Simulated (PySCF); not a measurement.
**A series of related molecules**

Method used: PySCF, TDA CAM-B3LYP/def2-SVP excited states, vertical, gas phase. Geometry: GFN2-xTB.

Each molecule in one low-energy conformer.

Problem. How does the vertical S1–T1 gap change along this series?
- CC1=C2N=CC=C3N=CC=C(N=C1)N32 (H replaced by CH3)
- FC(F)(F)C1=C2N=CC=C3N=CC=C(N=C1)N32 (H replaced by CF3)
- [SiH3]C1=NC2=CC=NC3=CC=NC(=C1)N32 (H replaced by SiH3)

Solution. 
| molecule | S1 (eV) | S1 from | f(S1) | T1 (eV) | T1 from | S1 − T1 (eV) | S0–T1 spin-orbit coupling (cm⁻¹) | S1–T1 spin-orbit coupling (cm⁻¹) |
| --- | --- | --- | --- | --- | --- | --- | --- | --- |
| CC1=C2N=CC=C3N=CC=C(N=C1)N32 | 2.33 | HOMO→LUMO | 0.000 | 1.94 | HOMO→LUMO | 0.39 | 0.13 | 0.00 |
| FC(F)(F)C1=C2N=CC=C3N=CC=C(N=C1)N32 | 2.37 | HOMO→LUMO | 0.001 | 2.03 | HOMO→LUMO | 0.33 | 0.75 | 0.02 |
| [SiH3]C1=NC2=CC=NC3=CC=NC(=C1)N32 | 2.37 | HOMO→LUMO | 0.001 | 1.99 | HOMO→LUMO | 0.38 | 0.13 | 0.00 |

The vertical S1–T1 gap is lowest for FC(F)(F)C1=C2N=CC=C3N=CC=C(N=C1)N32 and highest for CC1=C2N=CC=C3N=CC=C(N=C1)N32.

Run times: 3 timed runs behind this (inputs of 22 atoms) took 85 s to 3.3 min of wall time each, on one thread of various Arm Neoverse and Intel Xeon processors. The hosts were shared, so the times are rough.
